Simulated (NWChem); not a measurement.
```json
[
 {"": "A", "SMILES": "[Si](Cl)(N)(N)Cl", "formula": "SiN2H4Cl2", "geometry optimised at": "B3LYP/6-31G* (spherical d)"},
 {"": "B", "SMILES": "[S]=[Cd]", "formula": "CdS", "geometry optimised at": "PBE-D3(BJ)/def2-SVP"},
 {"": "C", "SMILES": "[F][Y]([F])[F]", "formula": "YF3", "geometry optimised at": "PBE-D3(BJ)/def2-SVP"},
 {"": "D", "SMILES": "CC(F)=C=CF", "formula": "C4H4F2", "geometry optimised at": "PBE0/def2-SVP"}
]
```

Rank by dipole moment, lowest first, as NWChem gives it at PBE/def2-SVP; def2 core potentials past Kr. Flexible species stand in one conformer each, which need not be the lowest.

C (1.15 D), D (1.88 D), A (2.51 D), B (4.89 D)
